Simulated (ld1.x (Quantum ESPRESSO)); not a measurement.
americium (Am): TM pseudisation with PBE, scalar-relativistic reference atom.

ld1.x (Quantum ESPRESSO) 7.5 was run on this input:

```
&input
   title='Am', zed=95., rel=1, dft='PBE', iswitch=3,
   config='[Rn] 5f7 6d0 7s0 7p0',
   nld=3, rlderiv=3.15, eminld=-7.0, emaxld=5.0, deld=0.02
 /
 &inputp
   pseudotype=2, tm=.true., lloc=0,
   nlcc=.false.,
   file_pseudopw='Am.UPF', file_wfcaegen='ae.wfc', file_wfcncgen='nc.wfc', file_beta='beta', file_chi='chi'
 /
3
6P  2  1   6.00   0.00  2.30  2.30  0.0
6D  3  2   0.00   0.00  2.90  2.90  0.0
6S  1  0   2.00   0.00  2.50  2.50  0.0
 &test
   configts(1)='6s2 6p6 6d0 7s0 7p0'
 /
```

Command:

```bash
ld1.x < Am.in > Am.out
```

Output (shortened: banner, matrices, multipoles, cross overlaps and the repeated all-electron block are left out):

```
Program LD1 v.7.5
     --------------------------- All-electron run ----------------------------

     Am
     scalar relativistic calculation

     atomic number is 95.00
     dft =PBE   lsd =0 sic =0 latt =0  beta=0.20 tr2=1.0E-14
     Exchange-correlation= PBE
                           (   1   4   3   4   0   0   0)
     mesh =1293 r(mesh) =  99.09937 a.u. xmin = -7.00 dx = 0.01250
     1 Ry =  13.60569312 eV, c = 137.03599908

     n l     nl                  e(Ry)          e(Ha)          e(eV)
     1 0     1S 1( 2.00)     -9236.9372     -4618.4686   -125674.9327
     2 0     2S 1( 2.00)     -1749.2365      -874.6182    -23799.5747
     2 1     2P 1( 6.00)     -1434.8112      -717.4056    -19521.6011
     3 0     3S 1( 2.00)      -446.8725      -223.4363     -6080.0101
     3 1     3P 1( 6.00)      -360.3406      -180.1703     -4902.6841
     4 0     4S 1( 2.00)      -116.6734       -58.3367     -1587.4230
     4 1     4P 1( 6.00)       -88.4702       -44.2351     -1203.6985
     3 2     3D 1(10.00)      -289.3793      -144.6897     -3937.2060
     5 0     5S 1( 2.00)       -26.9476       -13.4738      -366.6405
     5 1     5P 1( 6.00)       -18.0986        -9.0493      -246.2442
     4 2     4D 1(10.00)       -61.4999       -30.7500      -836.7488
     6 0     6S 1( 2.00)        -4.7401        -2.3701       -64.4929
     5 2     5D 1(10.00)        -9.1630        -4.5815      -124.6690
     4 3     4F 1(14.00)       -33.3789       -16.6894      -454.1429
     6 1     6P 1( 6.00)        -2.6809        -1.3404       -36.4751
     5 3     5F 1( 7.00)        -1.1800        -0.5900       -16.0541
     6 2     6D 1( 0.00)        -0.9675        -0.4837       -13.1633
     7 0     7S 1( 0.00)        -1.0876        -0.5438       -14.7975
     7 1     7P 1( 0.00)        -0.7183        -0.3591        -9.7725

     final scf error:  6.2E-15 reached in  33 iterations

     Etot =  -60779.508336 Ry,  -30389.754168 Ha, -826947.338585 eV

     Ekin =   72642.225883 Ry,   36321.112941 Ha,  988347.833132 eV
     Encl = -154845.033894 Ry,  -77422.516947 Ha,-2106774.012779 eV
     Eh   =   22423.713552 Ry,   11211.856776 Ha,  305090.165260 eV
     Exc  =   -1000.413876 Ry,    -500.206938 Ha,  -13611.324197 eV

     normalization and overlap integrals

     s(1S/1S) =  1.000000  <r> =   0.0130  <r2> =    0.0002  r(max) =   0.0076
     s(2S/2S) =  1.000000  <r> =   0.0545  <r2> =    0.0035  r(max) =   0.0460
     s(2P/2P) =  1.000000  <r> =   0.0513  <r2> =    0.0032  r(max) =   0.0396
     s(3S/3S) =  1.000000  <r> =   0.1408  <r2> =    0.0227  r(max) =   0.1298
     s(3P/3P) =  1.000000  <r> =   0.1459  <r2> =    0.0247  r(max) =   0.1331
     s(4S/4S) =  1.000000  <r> =   0.3038  <r2> =    0.1041  r(max) =   0.2890
     s(4P/4P) =  1.000000  <r> =   0.3288  <r2> =    0.1227  r(max) =   0.3115
     s(3D/3D) =  1.000000  <r> =   0.1329  <r2> =    0.0206  r(max) =   0.1090
     s(5S/5S) =  1.000000  <r> =   0.6258  <r2> =    0.4375  r(max) =   0.5967
     s(5P/5P) =  1.000000  <r> =   0.7067  <r2> =    0.5603  r(max) =   0.6677
     s(4D/4D) =  1.000000  <r> =   0.3405  <r2> =    0.1333  r(max) =   0.3154
     s(6S/6S) =  1.000000  <r> =   1.3851  <r2> =    2.1438  r(max) =   1.2632
     s(5D/5D) =  1.000000  <r> =   0.8245  <r2> =    0.7721  r(max) =   0.7472
     s(4F/4F) =  1.000000  <r> =   0.3338  <r2> =    0.1300  r(max) =   0.2715
     s(6P/6P) =  1.000000  <r> =   1.7306  <r2> =    3.3703  r(max) =   1.5237
     s(5F/5F) =  1.000000  <r> =   1.3233  <r2> =    2.1823  r(max) =   0.9595
     s(6D/6D) =  1.000000  <r> =   2.7551  <r2> =    8.7384  r(max) =   2.2448
     s(7S/7S) =  1.000000  <r> =   3.4379  <r2> =   13.1511  r(max) =   3.1069
     s(7P/7P) =  1.000000  <r> =   4.4298  <r2> =   21.8518  r(max) =   4.0395

     ------------------------ End of All-electron run ------------------------

     --------------------- Generating NC pseudopotential ---------------------

      Generating local pot.: lloc=0, matching radius rcloc =   2.5000

      Wfc   6P  rcut= 2.273  Using Troullier-Martins method

      Wfc   6D  rcut= 2.919  Using Troullier-Martins method

     ------------------- End of pseudopotential generation -------------------

     Computing logarithmic derivative in   3.16576
     Computing logarithmic derivative in   3.16576
     Computing the partial wave expansion
       no projector for channel:   0
     R is outside the sphere for l=    1 j= 0.00
     R is outside the sphere for l=    2 j= 0.00

     ---------------------- Testing the pseudopotential ----------------------

     Am
     scalar relativistic calculation

     atomic number is 95.00   valence charge is 10.00
     dft =PBE   lsd =0 sic =0 latt =0  beta=0.20 tr2=1.0E-14
     mesh =1293 r(mesh) =  99.09937 xmin = -7.00 dx = 0.01250

     n l     nl             e AE (Ry)        e PS (Ry)    De AE-PS (Ry)
     1 0     6S   1( 2.00)       -4.74014       -4.74014       -0.00000
     2 1     6P   1( 6.00)       -2.68087       -2.68087        0.00000
     3 2     6D   1( 0.00)       -0.96748       -0.96748        0.00000
     2 0     7S   1( 0.00)       -1.08760       -1.39479        0.30719  !
     3 1     7P   1( 0.00)       -0.71826       -0.74474        0.02647  !

     eps = 1.7E-15  iter = 16

     Etot =  -60779.508336 Ry,  -30389.754168 Ha, -826947.338585 eV
     Etotps =   -58.795994 Ry,     -29.397997 Ha,    -799.960246 eV

     Ekin =      13.757269 Ry,       6.878635 Ha,     187.177184 eV
     Encl =    -103.915355 Ry,     -51.957678 Ha,   -1413.840432 eV
     Ehrt =      35.350179 Ry,      17.675090 Ha,     480.963694 eV
     Ecxc =      -7.139474 Ry,      -3.569737 Ha,     -97.137493 eV
     Epseu=       3.151387 Ry,       1.575693 Ha,      42.876802 eV

     ---------------------- End of pseudopotential test ----------------------
```

Generation and configuration tests took about 2.2 s on one core of a shared server CPU.

Transferability test of the new file with ld1.x, input:

```
&input
   title='Am', zed=95., rel=1, dft='PBE', iswitch=2,
   config='[Rn] 5f7 6d0 7s0 7p0'
 /
 &test
   file_pseudo='Am.UPF', nconf=8,
   configts(1)='6s2 6p6 6d0 7s0 7p0',
   configts(2)='6s2 6p6 6d0 7s2 7p0',
   configts(3)='6s2 6p6 6d0 7s1 7p0',
   configts(4)='6s2 6p6 6d0 7s1.5 7p0',
   configts(5)='6s2 6p6 6d1 7s1 7p0',
   configts(6)='6s2 6p6 6d0 7s0 7p1',
   configts(7)='6s2 6p6 6d0.5 7s1.5 7p0',
   configts(8)='6s2 6p6 6d0 7s1 7p1'
 /
```

```bash
ld1.x < Am.test.in > Am.test.out
```

Pseudopotential blocks of its output, shortened (energy terms left out):

```
     ---------------------- Testing the pseudopotential ----------------------

     n l     nl             e AE (Ry)        e PS (Ry)    De AE-PS (Ry)
     1 0     6S   1( 2.00)       -4.74014       -4.74014       -0.00000
     2 1     6P   1( 6.00)       -2.68087       -2.68087        0.00000
     3 2     6D   1( 0.00)       -0.96748       -0.96748        0.00000
     2 0     7S   1( 0.00)       -1.08760       -1.39479        0.30719  !
     3 1     7P   1( 0.00)       -0.71826       -0.74474        0.02647  !

     eps = 1.7E-15  iter = 16

     Etot =  -60779.508336 Ry,  -30389.754168 Ha, -826947.338584 eV
     Etotps =   -58.795994 Ry,     -29.397997 Ha,    -799.960246 eV

     ---------------------- End of pseudopotential test ----------------------

          ---------------------- Testing the pseudopotential ----------------------

     n l     nl             e AE (Ry)        e PS (Ry)    De AE-PS (Ry)
     1 0     6S   1( 2.00)       -3.73551       -3.43056       -0.30495  !
     2 1     6P   1( 6.00)       -1.68010       -1.43801       -0.24209  !
     3 2     6D   1( 0.00)       -0.08637       -0.02591       -0.06046  !
     2 0     7S   1( 2.00)       -0.28493       -0.35762        0.07269  !
     3 1     7P   1( 0.00)       -0.06885       -0.04444       -0.02441  !

     eps = 8.7E-15  iter = 26

     Etot =  -60780.850970 Ry,  -30390.425485 Ha, -826965.606051 eV
     Etotps =   -60.491997 Ry,     -30.245999 Ha,    -823.035554 eV
     dEtot_ae =      -1.342634 Ry
     dEtot_ps =      -1.696004 Ry,   Delta E=       0.353370 Ry

     ---------------------- End of pseudopotential test ----------------------

          ---------------------- Testing the pseudopotential ----------------------

     n l     nl             e AE (Ry)        e PS (Ry)    De AE-PS (Ry)
     1 0     6S   1( 2.00)       -4.20125       -4.02538       -0.17588  !
     2 1     6P   1( 6.00)       -2.14589       -2.00868       -0.13721  !
     3 2     6D   1( 0.00)       -0.49450       -0.43128       -0.06322  !
     2 0     7S   1( 1.00)       -0.66396       -0.83346        0.16951  !
     3 1     7P   1( 0.00)       -0.37358       -0.36439       -0.00919  !

     eps = 1.6E-15  iter = 14

     Etot =  -60780.381205 Ry,  -30390.190602 Ha, -826959.214574 eV
     Etotps =   -59.904212 Ry,     -29.952106 Ha,    -815.038330 eV
     dEtot_ae =      -0.872869 Ry
     dEtot_ps =      -1.108219 Ry,   Delta E=       0.235350 Ry

     ---------------------- End of pseudopotential test ----------------------

          ---------------------- Testing the pseudopotential ----------------------

     n l     nl             e AE (Ry)        e PS (Ry)    De AE-PS (Ry)
     1 0     6S   1( 2.00)       -3.95796       -3.71159       -0.24637  !
     2 1     6P   1( 6.00)       -1.90296       -1.70929       -0.19366  !
     3 2     6D   1( 0.00)       -0.28084       -0.19980       -0.08104  !
     2 0     7S   1( 1.50)       -0.46808       -0.58392        0.11584  !
     3 1     7P   1( 0.00)       -0.21377       -0.19316       -0.02061  !

     eps = 3.9E-15  iter = 22

     Etot =  -60780.663474 Ry,  -30390.331737 Ha, -826963.055043 eV
     Etotps =   -60.257610 Ry,     -30.128805 Ha,    -819.846550 eV
     dEtot_ae =      -1.155138 Ry
     dEtot_ps =      -1.461616 Ry,   Delta E=       0.306478 Ry

     ---------------------- End of pseudopotential test ----------------------

          ---------------------- Testing the pseudopotential ----------------------

     n l     nl             e AE (Ry)        e PS (Ry)    De AE-PS (Ry)
     1 0     6S   1( 2.00)       -3.70286       -3.55629       -0.14657  !
     2 1     6P   1( 6.00)       -1.65088       -1.54309       -0.10779  !
     3 2     6D   1( 1.00)       -0.07495       -0.05692       -0.01803  !
     2 0     7S   1( 1.00)       -0.27614       -0.42906        0.15291  !
     3 1     7P   1( 0.00)       -0.07079       -0.08424        0.01345  !

     eps = 8.0E-15  iter = 23

     Etot =  -60780.651076 Ry,  -30390.325538 Ha, -826962.886354 eV
     Etotps =   -60.129822 Ry,     -30.064911 Ha,    -818.107909 eV
     dEtot_ae =      -1.142740 Ry
     dEtot_ps =      -1.333829 Ry,   Delta E=       0.191089 Ry

     ---------------------- End of pseudopotential test ----------------------

          ---------------------- Testing the pseudopotential ----------------------

     n l     nl             e AE (Ry)        e PS (Ry)    De AE-PS (Ry)
     1 0     6S   1( 2.00)       -4.31454       -4.28221       -0.03233  !
     2 1     6P   1( 6.00)       -2.25698       -2.23083       -0.02615  !
     3 2     6D   1( 0.00)       -0.57781       -0.57068       -0.00712  !
     2 0     7S   1( 0.00)       -0.73145       -0.95089        0.21944  !
     3 1     7P   1( 1.00)       -0.43362       -0.46524        0.03162  !

     eps = 1.9E-15  iter = 19

     Etot =  -60780.087015 Ry,  -30390.043507 Ha, -826955.211911 eV
     Etotps =   -59.409771 Ry,     -29.704885 Ha,    -808.311112 eV
     dEtot_ae =      -0.578679 Ry
     dEtot_ps =      -0.613777 Ry,   Delta E=       0.035099 Ry

     ---------------------- End of pseudopotential test ----------------------

          ---------------------- Testing the pseudopotential ----------------------

     n l     nl             e AE (Ry)        e PS (Ry)    De AE-PS (Ry)
     1 0     6S   1( 2.00)       -3.71670       -3.50176       -0.21494  !
     2 1     6P   1( 6.00)       -1.66311       -1.49926       -0.16385  !
     3 2     6D   1( 0.50)       -0.07910       -0.03724       -0.04185  !
     2 0     7S   1( 1.50)       -0.27927       -0.39988        0.12060  !
     3 1     7P   1( 0.00)       -0.06915       -0.07055        0.00140

     eps = 6.8E-16  iter = 43

     Etot =  -60780.751336 Ry,  -30390.375668 Ha, -826964.250466 eV
     Etotps =   -60.313609 Ry,     -30.156804 Ha,    -820.608449 eV
     dEtot_ae =      -1.243000 Ry
     dEtot_ps =      -1.517615 Ry,   Delta E=       0.274615 Ry

     ---------------------- End of pseudopotential test ----------------------

          ---------------------- Testing the pseudopotential ----------------------

     n l     nl             e AE (Ry)        e PS (Ry)    De AE-PS (Ry)
     1 0     6S   1( 2.00)       -3.85594       -3.67298       -0.18296  !
     2 1     6P   1( 6.00)       -1.80009       -1.65665       -0.14344  !
     3 2     6D   1( 0.00)       -0.17213       -0.12110       -0.05103  !
     2 0     7S   1( 1.00)       -0.35712       -0.50459        0.14746  !
     3 1     7P   1( 1.00)       -0.12244       -0.12522        0.00279

     eps = 5.8E-15  iter = 38

     Etot =  -60780.625707 Ry,  -30390.312854 Ha, -826962.541194 eV
     Etotps =   -60.146894 Ry,     -30.073447 Ha,    -818.340183 eV
     dEtot_ae =      -1.117371 Ry
     dEtot_ps =      -1.350900 Ry,   Delta E=       0.233529 Ry

     ---------------------- End of pseudopotential test ----------------------
```
